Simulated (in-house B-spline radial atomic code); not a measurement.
A radial electron density 4πr²n(r) was computed for an atom or ion in its tabulated ground configuration with a B-spline radial code for spherical atoms; method: Dirac-Kohn-Sham PBE, spherical fractional occupations. Columns: r (bohr), 4πr²n(r) (electrons per bohr), bar.

```
0.000187    6.682 #
0.000233    9.163 ##
0.000291    12.43 ###
0.000363    16.62 ###
0.000452    21.94 ####
0.000564    28.75 ######
0.000704    37.31 ########
0.000878    47.86 ##########
 0.00109     60.4 ############
 0.00137    76.17 ################
  0.0017    93.36 ###################
 0.00212    112.8 #######################
 0.00265    133.5 ###########################
  0.0033    153.2 ###############################
 0.00412    170.2 ###################################
 0.00514    181.7 #####################################
 0.00641    185.6 ######################################
 0.00799    181.1 #####################################
 0.00997    170.5 ###################################
  0.0124    160.2 #################################
  0.0155      158 ################################
  0.0193      170 ###################################
  0.0241      193 #######################################
  0.0301    212.2 ###########################################
  0.0375      211 ###########################################
  0.0468    190.5 #######################################
  0.0584    176.6 ####################################
  0.0728    191.8 #######################################
  0.0908    215.1 ############################################
   0.113    201.7 #########################################
   0.141    159.5 #################################
   0.176      148 ##############################
    0.22    165.8 ##################################
   0.274    145.8 ##############################
   0.342    91.67 ###################
   0.426    65.03 #############
   0.532    64.94 #############
   0.663     56.3 ############
   0.827    38.97 ########
    1.03    24.78 #####
    1.29    14.01 ###
    1.61     6.27 #
       2    2.066 
     2.5   0.4578 
    3.11  0.07056 
    3.88 0.006287 
    4.84 0.0002709 
    6.04 4.161e-06
```

(1) Which atom or ion is it?
A. Bh6+
B. Db6+
C. Bh5+
D. Sg6+

Answers

(1) A. The area under the curve, ∫4πr²n dr = ∫r·4πr²n d(ln r) on this logarithmic grid, is 101 electrons, which only this option has. The configuration is [Rn] 5f14 6d1.

Cost: the run behind this took 1.7 s of wall time on one thread (processor not recorded).
